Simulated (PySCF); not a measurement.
Start geometry of `C=C(C=O)/C=C\OC=O` from GFN2-xTB (Å):
```
atom  x, y, z in Å
C1    -2.479    0.266   -0.920
C2    -1.173    0.282   -0.620
C3    -0.462    1.582   -0.662
O4    -1.001    2.655   -0.610
C5    -0.447   -0.944   -0.321
C6     0.716   -1.072    0.317
O7     1.433   -0.008    0.815
C8     2.563   -0.261    1.476
O9     3.047   -1.333    1.676
H10   -3.052   -0.645   -0.951
H11   -2.994    1.188   -1.135
H12    0.631    1.497   -0.786
H13   -0.940   -1.859   -0.617
H14    1.168   -2.038    0.505
H15    2.987    0.698    1.812
```

What comes out of this run: PBE0/6-31G* geometry optimisation, gas phase in PySCF 2.14.0?

```
atom  x, y, z in Å
C1    -2.7687    0.2156   -1.0242
C2    -1.4580    0.2206   -0.7246
C3    -0.7526    1.5399   -0.7825
O4    -1.3296    2.6041   -0.7933
C5    -0.7329   -1.0177   -0.4434
C6     0.4260   -1.1859    0.2017
O7     1.1282   -0.1244    0.7227
C8     2.2847   -0.3961    1.3730
O9     2.7644   -1.4833    1.5251
H10   -3.3499   -0.7019   -1.0543
H11   -3.2744    1.1515   -1.2407
H12    0.3492    1.4933   -0.8543
H13   -1.2134   -1.9381   -0.7662
H14    0.8812   -2.1542    0.3739
H15    2.7068    0.5500    1.7361
```

The energy falls by 0.91 kcal/mol over 9 energy and gradient evaluations, the largest force component goes from 0.0177 to 3.8e-04 Eh/bohr, and the atoms move by 0.044 Å rms after alignment. The bond that changes most is O7–C8 (ends: ester single-bonded oxygen; ester carbonyl carbon), which lengthens by 0.021 Å. Bonds longer at the end by more than 0.005 Å: 7 of 14; shorter: 0. Rotational constants go from 3710, 862.4, 708.3 to 3732, 843.9, 696.7 MHz. The orientation of the end geometry is arbitrary; only internal coordinates are fixed.

The run used 138 basis functions and 63 SCF cycles in all.

Stationary, but not proved a minimum. The numbers are those of one conformer.

Cost: the PBE0/6-31G* geometry optimisation behind this (15 atoms in its input) took 1.7 min of wall time on one thread of Arm Neoverse N1, with a peak memory of 0.59 GiB. The host was shared with other jobs.
